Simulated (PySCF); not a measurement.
# Magnetisability: `C[C@]12C[C@H]3C[C@H](C[C@H](C3)C1)C2`, C11H18

Geometry:
```csv
atom,x (Å),y (Å),z (Å)
C1,2.455,0.936,0.631
C2,1.065,0.407,0.274
C3,0.744,0.714,-1.192
C4,-0.644,0.184,-1.549
C5,-0.685,-1.328,-1.335
C6,-0.380,-1.638,0.130
C7,-1.426,-0.971,1.021
C8,-1.383,0.541,0.803
C9,-1.690,0.853,-0.660
C10,0.005,1.069,1.159
C11,1.008,-1.109,0.485
H12,2.691,0.719,1.671
H13,2.503,2.014,0.487
H14,3.214,0.472,0.004
H15,1.495,0.251,-1.838
H16,0.781,1.793,-1.358
H17,-0.859,0.409,-2.600
H18,0.049,-1.817,-1.979
H19,-1.672,-1.715,-1.599
H20,-0.406,-2.723,0.287
H21,-1.224,-1.202,2.070
H22,-2.420,-1.354,0.780
H23,-2.130,1.024,1.444
H24,-1.678,1.934,-0.821
H25,-2.687,0.488,-0.918
H26,0.036,2.153,1.020
H27,0.222,0.862,2.210
H28,1.238,-1.343,1.528
H29,1.761,-1.596,-0.140
```

Method used: GIAO PBE/pcSseg-1 magnetisability, rotational g tensor and spin-rotation constants, non-relativistic, gas phase (PySCF). Geometry: GFN2-xTB.

Task: What are the magnetisability and the molar susceptibility?

Result: Isotropic -1840 × 10⁻³⁰ J/T², or -110.8 × 10⁻⁶ cm³/mol; principal values -1846, -1846, -1827 × 10⁻³⁰ J/T², anisotropy 19 × 10⁻³⁰ J/T² (root of half the summed squared differences of the principal values). The susceptibility is in cgs units.

Task: Split it along the inertial axes a, b, c into diamagnetic and paramagnetic parts about the centre of mass, with the quadrupole moment.

Result: 
```
axis  χ (10⁻⁶ cm³/mol)  diamagnetic (10⁻⁶ cm³/mol)  paramagnetic (10⁻⁶ cm³/mol)  summed x² of all electrons (Å²)  quadrupole Θ (D Å)
   a            -110.1                      -914.1                        804.0                            184.4               -0.80
   b            -111.2                     -1239.4                       1128.2                            107.7               +0.40
   c            -111.2                     -1239.4                       1128.2                            107.7               +0.40
```
Anisotropies 2χaa − χbb − χcc = +2.2 and 2χbb − χaa − χcc = -1.1 × 10⁻⁶ cm³/mol. Θ is traceless in Buckingham's convention.

Task: And the rotational g tensor?

Result: 
```
axis  rotational constant (GHz)        g  nuclear part  electronic part
   a                     1.6942  -0.0123        0.6277          -0.6400
   b                     1.1833  -0.0083        0.6189          -0.6272
   c                     1.1833  -0.0083        0.6189          -0.6272
```
Prolate top; isotopes 12C, 1H; no vibrational averaging.

Time and hardware: the PySCF run behind this (29 atoms in its input) took 2.4 min (wall time) on one thread of Arm Neoverse V1, with a peak memory of 1.2 GiB. The host was shared, so the time is rough.
